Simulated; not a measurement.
Two isomers of ClH3SiZn: A = `Cl[SiH2][ZnH]`, B = `[SiH3][Zn][Cl]`.

Gas-phase electronic energies from the program, PBE0-D4/def2-TZVP geometries. CBS: MP2 limit from def2 TZ/QZ plus the TZ coupled-cluster correction, frozen cores. DFT in def2-TZVPP. Scalar relativity is left out up to krypton.

A:

```xyz
6

Cl   -1.4644   -1.0556    1.4593
Si   -0.7069    0.2471    0.0221
Zn    1.5984   -0.2658   -0.3115
H    -1.5573    0.0725   -1.1878
H    -0.9665    1.6229    0.5288
H     3.0967   -0.6210   -0.5109
```

B:

```xyz
6

Si   -0.800   -0.113    0.334
Zn    1.351    0.190   -0.564
Cl    3.287    0.465   -1.372
H    -0.889   -1.413    1.052
H    -1.123    0.975    1.295
H    -1.826   -0.104   -0.744
```

Which is lower in electronic energy at CCSD(T)/CBS, and by how much? (Best estimate.)

Computed: B, by 71.9 kJ/mol.

Give E(B) − E(A) in kJ/mol with BLYP-D4, HF/def2-TZVPP, MP2/def2-TZVPP, CCSD(T)/def2-SVP, ωB97M-V, B2PLYP, CCSD(T)/def2-TZVPP. (Estimate.)

Computed: BLYP-D4 -61.4, HF/def2-TZVPP -77.5, MP2/def2-TZVPP -64.8, CCSD(T)/def2-SVP -74.6, ωB97M-V -63.1, B2PLYP -67.6, CCSD(T)/def2-TZVPP -65.8. None reverses the order clearly.

Does the order hold for the free energy at 298.15 K (harmonic terms from PBE0-D4)? (An estimate is asked.)

The calculation gave: Yes: G(B) − G(A) = -66.8 kJ/mol.

Largest T1 diagnostic: 0.014.

From BLYP to BHLYP (50 % exact exchange), in def2-TZVPP and without D4, E(B) − E(A) moves by −5.7 kJ/mol. In def2-TZVPP, CCSD(T) changes the Hartree–Fock value by +11.7 kJ/mol (the triples alone add +1.5 kJ/mol) and MP2 by +12.7 kJ/mol.

Wall-clock times of runs on species here (6 atoms): BLYP-D4/def2-TZVPP single point (2 runs), 1.8 to 2.2 s each; B97M-V/def2-TZVPP single point (2 runs), 7 to 9 s each; wB97M-V/def2-TZVPP single point (2 runs), 9.5 to 13 s each; PBE0-D4/def2-TZVP vibrational analysis (2 runs), 68 to 77 s each. They ran on 2 threads of AMD EPYC 7B13 or Arm Neoverse V2. The hosts were shared with other jobs. The program was a development build.
